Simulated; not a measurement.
The numbers below are computed, except where a source is named.
Db V, 101 electrons, occupied as [Rn] 5f14 6d1. Code: a radial shooting solver on a logarithmic mesh with Libxc functionals. Model: Dirac Kohn-Sham, PBE, spin-unpolarised, spherical densities, point nucleus; open shells are shared between the two j in proportion to 2j + 1.

Normalised radial functions P(r) = r R(r) (large component), r in bohr:

r           6s1/2    6d3/2
0.001602   0.1388   0.0001
0.001865   0.1468   0.0002
0.002171   0.1541   0.0003
0.002527   0.1602   0.0004
0.002919   0.1645   0.0005
0.003398   0.1668   0.0008
0.003956   0.1661   0.0011
0.004605   0.1616   0.0015
0.005361   0.1524   0.0021
0.006241   0.1375   0.0029
0.007265   0.1161   0.0042
0.008458   0.0875   0.0059
0.009768   0.0535   0.0081
0.01137    0.0104   0.0114
0.01324   -0.0388   0.0159
0.01541   -0.0918   0.0221
0.01794   -0.1447   0.0303
0.02089   -0.1922   0.0412
0.02432   -0.2270   0.0552
0.02831   -0.2410   0.0726
0.03269   -0.2278   0.0924
0.03806   -0.1801   0.1160
0.04431   -0.0964   0.1410
0.05158    0.0171   0.1644
0.06005    0.1445   0.1820
0.0699     0.2594   0.1879
0.08138    0.3287   0.1755
0.09474    0.3205   0.1389
0.1094     0.2252   0.0796
0.1274     0.0406  -0.0060
0.1483    -0.1866  -0.1037
0.1726    -0.3818  -0.1935
0.201     -0.4609  -0.2495
0.234     -0.3664  -0.2472
0.2724    -0.1030  -0.1735
0.3171     0.2474  -0.0357
0.3662     0.5343   0.1265
0.4263     0.6547   0.2846
0.4963     0.5108   0.3776
0.5777     0.1277   0.3668
0.6726    -0.3712   0.2430
0.783     -0.8232   0.0298
0.9115    -1.1004  -0.2272
1.061     -1.1557  -0.4766
1.226     -1.0323  -0.6664
1.427     -0.7937  -0.7905
1.661     -0.5301  -0.8253
1.934     -0.3067  -0.7758
2.251     -0.1522  -0.6617
2.621     -0.0638  -0.5114
3.051     -0.0221  -0.3549
3.552     -0.0062  -0.2175
4.102     -0.0015  -0.1197
4.775     -0.0002  -0.0541
5.559     0.0000  -0.0202
6.471     0.0000  -0.0060

6s1/2: eigenvalue -123.29 eV, 5 radial nodes at r = 0.0118, 0.0505, 0.131, 0.285, 0.602 bohr, <r> = 1.11 bohr, 90 % of the charge inside 1.57 bohr. 6d3/2: eigenvalue -39.129 eV, 3 radial nodes at r = 0.126, 0.328, 0.798 bohr, <r> = 1.91 bohr, 90 % of the charge inside 2.81 bohr.

Timing: the calculation behind this took 0.26 s of wall time on one thread (processor not recorded).
